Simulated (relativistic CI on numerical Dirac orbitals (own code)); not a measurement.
Ds40+: q coefficients and field-shift factors

Method of calculation: Dirac-Coulomb-Breit CI, KLI orbitals optimised for each configuration, derivatives by finite differences, unscaled Slater integrals, QED left out (own radial code, finite nucleus).

CI space (outside the closed core [Kr] 4d10 4f14 5s2): 5p⁶5d², 5p⁶5d5f, 5p⁵5d³, 5p⁶5f², 5p⁶5d6s, 5p⁶5f6s, 5p⁶5d6p. Double excitations out of closed p, d and f shells are left out; levels of such configurations are missing from the list, as are those of other unlisted configurations, and high levels can miss mixing partners.

With x = (α/α₀)² − 1 an excitation energy changes as ω = ω₀ + qx; K = 2q/ω₀ is the relative enhancement. Terms are leading LS components, so labels can repeat. The field-shift factor is F = δν/δ⟨r²⟩ for the transition from the lowest level.

Lowest level 5p⁶5d² ³F2.

```csv
Level,ω₀ (cm⁻¹),q (cm⁻¹),K,F (GHz/fm²)
5p⁶5d² ³P0,57712,4192,0.145,4.97
5p⁶5d² ³F3,287270,302800,2.11,98.1
5p⁶5d² ³P2,312953,302200,1.93,101
5p⁶5d² ³P1,322355,303500,1.88,101
5p⁶5d² ¹G4,325866,304100,1.87,102
5p⁶5d² ³F4,596188,604800,2.03,199
5p⁶5d² ¹D2,615591,606100,1.97,203
5p⁶5d² ¹S0,673255,603500,1.79,205
5p⁵5d³ ³D°2,1280527,96060,0.15,214
5p⁵5d³ ⁵D°1,1297119,105300,0.162,217
5p⁵5d³ ³P°0,1303273,95070,0.146,216
5p⁵5d³ ³F°3,1316068,94650,0.144,216
5p⁵5d³ ⁵F°3,1536949,394500,0.513,311
5p⁵5d³ ⁵S°2,1553877,396400,0.51,311
5p⁵5d³ ⁵G°4,1557405,395900,0.508,313
5p⁵5d³ ⁵D°2,1570912,401400,0.511,313
5p⁵5d³ ⁵D°1,1573975,396400,0.504,308
5p⁵5d³ ⁵D°0,1582480,395400,0.5,310
5p⁵5d³ ³G°5,1584294,396500,0.501,315
5p⁵5d³ ³G°3,1584909,397800,0.502,313
5p⁵5d³ ³F°4,1585505,394600,0.498,314
5p⁵5d³ ³H°6,1590111,391700,0.493,315
5p⁵5d³ ³G°4,1609629,395200,0.491,316
```

At this charge energies of transitions that change n are usually good to better than 1 %, and those within a shell (Δn = 0) to a few per cent. Terms inside the open d or f shell come out 10 to 20 % too wide with unscaled integrals.
